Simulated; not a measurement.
Input for Al2(mu-H)2(Br)4 (Al2Br4H2), SMILES [Br][AlH][Br].[Br][AlH][Br] (of the two monomers; the molecule is their bridged dimer), neutral, multiplicity 1, PBE-D3(BJ)/def2-SVP.

Input:
```yaml
crystal:
  periodic: [false, false, false]
  atoms:
    - {symbol: Al, position_ang: [-0.00000000, 0.00000001, 1.33855757]}
    - {symbol: Al, position_ang: [0.00000000, -0.00000001, -1.33855757]}
    - {symbol: H, position_ang: [-1.18793306, 0.00000000, -0.00000000]}
    - {symbol: Br, position_ang: [0.00000000, 2.05432819, 2.19168554]}
    - {symbol: Br, position_ang: [0.00000000, -2.05432817, 2.19168556]}
    - {symbol: H, position_ang: [1.18793306, -0.00000000, 0.00000000]}
    - {symbol: Br, position_ang: [-0.00000000, 2.05432817, -2.19168556]}
    - {symbol: Br, position_ang: [-0.00000000, -2.05432819, -2.19168554]}
basis:
  gaussian:
    orbitals: def2-SVP
hamiltonian:
  xc: pbe
  dispersion: d3bj
relax: {f_tol: 0.002, max_steps: 200}
```

Output:

```
WARN dft: RAYON_NUM_THREADS=2 ignored (pool sized by the plan → 2); use --threads N
Functional definition: PBE
integrals: 0.18 GiB planned
1882 factors; their error is unknown
mean field: 0.73 GiB planned
mean field evaluation 1: about -293330.8800 eV, gradient 2.0e1 eV
mean field evaluation 2: about -293331.5030 eV, gradient 1.1e1 eV
mean field evaluation 4: about -293331.8651 eV, gradient 8.2e-1 eV
mean field evaluation 8: about -293331.6270 eV, gradient 1.1e-1 eV
mean field evaluation 16: about -293331.6270 eV, gradient 6.1e-6 eV
mean field -293331.62701797 eV, -10779.7384655925 hartree, gradient 6.1e-6 eV, S^2 0.000000; 0 other end points of the search recorded, 0 dependent functions left out
the calculation of the forces begins
reference -293331.62706050 eV, -10779.7384671555 hartree; 84, 84 occupied and 90, 90 virtual orbitals, 1882 factors
relax step   1: F+E_penalty+E_count = -293331.97362562 eV  Δ(F+E_penalty+E_count) = +0.000e0 eV  max|allowed force component| = 1.318e0 eV/Å  Δτ_max = 0.0000 Å  (26 SCF iters, accepted)
these checks for a lower state are left out or cut short: starts, cluster_reference, orbital_swaps, neighbouring_geometries, increment
integrals: 0.18 GiB planned
1882 factors; their error is unknown
mean field: 0.73 GiB planned
mean field -293331.74513377 eV, -10779.7428062679 hartree, gradient 7.6e-6 eV, S^2 0.000000; 0 other end points of the search recorded, 0 dependent functions left out
the calculation of the forces begins
reference -293331.74517655 eV, -10779.7428078400 hartree; 84, 84 occupied and 90, 90 virtual orbitals, 1882 factors
relax step   2: F+E_penalty+E_count = -293332.08798972 eV  Δ(F+E_penalty+E_count) = -1.144e-1 eV  max|allowed force component| = 1.968e-1 eV/Å  Δτ_max = 0.0793 Å  (29 SCF iters, accepted)
these checks for a lower state are left out or cut short: starts, cluster_reference, orbital_swaps, neighbouring_geometries, increment
integrals: 0.18 GiB planned
1882 factors; their error is unknown
mean field: 0.72 GiB planned
mean field evaluation 32: about -293331.7594 eV, gradient 7.3e-6 eV
mean field -293331.75944110 eV, -10779.7433320527 hartree, gradient 7.3e-6 eV, S^2 0.000000; 0 other end points of the search recorded, 0 dependent functions left out
the calculation of the forces begins
reference -293331.75948409 eV, -10779.7433336326 hartree; 84, 84 occupied and 90, 90 virtual orbitals, 1882 factors
relax step   3: F+E_penalty+E_count = -293332.09701476 eV  Δ(F+E_penalty+E_count) = -9.025e-3 eV  max|allowed force component| = 2.113e-1 eV/Å  Δτ_max = 0.0763 Å  (28 SCF iters, accepted)
these checks for a lower state are left out or cut short: starts, cluster_reference, orbital_swaps, neighbouring_geometries, increment
integrals: 0.18 GiB planned
1882 factors; their error is unknown
mean field: 0.72 GiB planned
mean field -293331.76392343 eV, -10779.7434967754 hartree, gradient 8.8e-5 eV, S^2 0.000000; 0 other end points of the search recorded, 0 dependent functions left out
the calculation of the forces begins
reference -293331.76396640 eV, -10779.7434983543 hartree; 84, 84 occupied and 90, 90 virtual orbitals, 1882 factors
relax step   4: F+E_penalty+E_count = -293332.10249093 eV  Δ(F+E_penalty+E_count) = -5.476e-3 eV  max|allowed force component| = 2.253e-2 eV/Å  Δτ_max = 0.0241 Å  (27 SCF iters, accepted)
these checks for a lower state are left out or cut short: starts, cluster_reference, orbital_swaps, neighbouring_geometries, increment
integrals: 0.18 GiB planned
1882 factors; their error is unknown
mean field: 0.72 GiB planned
mean field -293331.76412656 eV, -10779.7435042402 hartree, gradient 2.7e-5 eV, S^2 0.000000; 0 other end points of the search recorded, 0 dependent functions left out
the calculation of the forces begins
reference -293331.76416953 eV, -10779.7435058194 hartree; 84, 84 occupied and 90, 90 virtual orbitals, 1882 factors
relax step   5: F+E_penalty+E_count = -293332.10252562 eV  Δ(F+E_penalty+E_count) = -3.469e-5 eV  max|allowed force component| = 1.682e-3 eV/Å  Δτ_max = 0.0011 Å  (20 SCF iters, accepted)
integrals: 0.18 GiB planned
1882 factors; their error is unknown
mean field: 0.72 GiB planned
mean field -293331.76412656 eV, -10779.7435042402 hartree, gradient 2.7e-5 eV, S^2 0.000000; 1 other end points of the search recorded, 0 dependent functions left out
the calculation of the forces begins
reference -293331.76416953 eV, -10779.7435058194 hartree; 84, 84 occupied and 90, 90 virtual orbitals, 1882 factors
Total energy: -293332.10256859 eV, -10779.7559417553 hartree
Atom 0 at     0.000000     0.000000     1.292616 Å, force     0.000000    -0.000000     0.001682 eV/Å
Atom 1 at    -0.000000    -0.000000    -1.292616 Å, force     0.000000     0.000000    -0.001682 eV/Å
Atom 2 at    -1.176095     0.000000     0.000000 Å, force    -0.000733    -0.000000    -0.000000 eV/Å
Atom 3 at    -0.000000     2.000553     2.325086 Å, force     0.000000     0.000592     0.000613 eV/Å
Atom 4 at     0.000000    -2.000553     2.325086 Å, force    -0.000000    -0.000592     0.000613 eV/Å
Atom 5 at     1.176095    -0.000000    -0.000000 Å, force     0.000733    -0.000000     0.000000 eV/Å
Atom 6 at     0.000000     2.000553    -2.325086 Å, force    -0.000000     0.000592    -0.000613 eV/Å
Atom 7 at     0.000000    -2.000553    -2.325086 Å, force    -0.000000    -0.000592    -0.000613 eV/Å
Dipole moment:     0.000000     0.000000     0.000000 e Å
```

Self-consistency was reached.
